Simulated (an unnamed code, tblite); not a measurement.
Cost and result up the ladder for InH2(CF3) (CH₂F₃In) (7 atoms). Charge 0, multiplicity 1. Geometry: PBE0-D4/def2-SVP.

```xyz
7

In    0.325   -0.592    1.076
H     0.727    0.415    2.416
H     0.272   -2.315    1.060
C    -0.223    0.444   -0.818
F     0.421    1.611   -0.988
F    -1.542    0.728   -0.830
F     0.020   -0.291   -1.916
```

The unnamed code on 4 threads of Arm Neoverse V2 on a shared host; xTB runs through tblite. Times are rough, summed over both states, and most runs start from the orbitals of an earlier one. PBE0-D4/def2-TZVP serves as the yardstick here, not as an exact answer. The other state is a doublet.

In the def2 sets In takes a core potential; there is no spin–orbit coupling. The xTB rows come from tblite.

Raw xTB energies of ions are shifted by several eV.

| level | functions | wall time |
| --- | --- | --- |
| GFN2-xTB | 27 | – |
| GFN1-xTB | 29 | – |
| PBE-D4/def2-TZVP | 186 | 3.3 s |
| PBE0-D4/def2-TZVP (with forces) | 186 | 5.3 s |
| r2SCAN-D4/def2-TZVP | 186 | 6.7 s |

(1) Estimate what each level gives for the vertical IE (eV).

Results:

(1) 
```
                          level  vertical IE (eV)  difference from PBE0-D4/def2-TZVP (eV)
                       GFN2-xTB             14.80                                    4.53
                       GFN1-xTB             14.51                                    4.25
               PBE-D4/def2-TZVP              9.91                                   -0.35
PBE0-D4/def2-TZVP (with forces)             10.27                                    0.00
            r2SCAN-D4/def2-TZVP             10.05                                   -0.22
```
